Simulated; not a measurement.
Cd+, configuration [Kr] 4d10 5s1 (the NIST ground configuration). All-electron calculation, Dirac Kohn-Sham, exchange-only LDA, spin-unpolarised, spherical densities, finite nucleus; Fermi nuclear charge, rms radius 4.6087 fm. Program: a radial shooting solver on a logarithmic mesh with Libxc functionals.

Unscreened Slater integrals over Kohn-Sham orbitals (hartree). Large and small components are both included. Empty in this configuration: 5p1/2.

integral,value
"F0(5s1/2,5s1/2)",0.33906
"F0(5s1/2,4d5/2)",0.41588
"G2(5s1/2,4d5/2)",0.067449
"F0(5s1/2,4d3/2)",0.41681
"G2(5s1/2,4d3/2)",0.064966
"F0(5s1/2,4p3/2)",0.42996
"G1(5s1/2,4p3/2)",0.025599
"F0(5s1/2,5p1/2)",0.29481
"G1(5s1/2,5p1/2)",0.18854
"F0(4d5/2,4d5/2)",0.70727
"F2(4d5/2,4d5/2)",0.34697
"F4(4d5/2,4d5/2)",0.22541
"F0(4d5/2,4d3/2)",0.71257
"F2(4d5/2,4d3/2)",0.34969
"G2(4d5/2,4d3/2)",0.34948
"G4(4d5/2,4d3/2)",0.22713
"F0(4d5/2,4p3/2)",0.79761
"F2(4d5/2,4p3/2)",0.38930
"G1(4d5/2,4p3/2)",0.49043
"G3(4d5/2,4p3/2)",0.29874
"F0(4d5/2,5p1/2)",0.33680
"G3(4d5/2,5p1/2)",0.030300
"F0(4d3/2,4d3/2)",0.71799
"F2(4d3/2,4d3/2)",0.35255
"F0(4d3/2,4p3/2)",0.80502
"F2(4d3/2,4p3/2)",0.39466
"G1(4d3/2,4p3/2)",0.49850
"G3(4d3/2,4p3/2)",0.30387
"F0(4d3/2,5p1/2)",0.33729
"G1(4d3/2,5p1/2)",0.036673
"F0(4p3/2,4p3/2)",0.92743
"F2(4p3/2,4p3/2)",0.48404
"F0(4p3/2,5p1/2)",0.34422
"G2(4p3/2,5p1/2)",0.013701
"F0(5p1/2,5p1/2)",0.26546

The run behind this took 0.18 s on one thread of Arm Neoverse N1. The host was shared with other jobs.
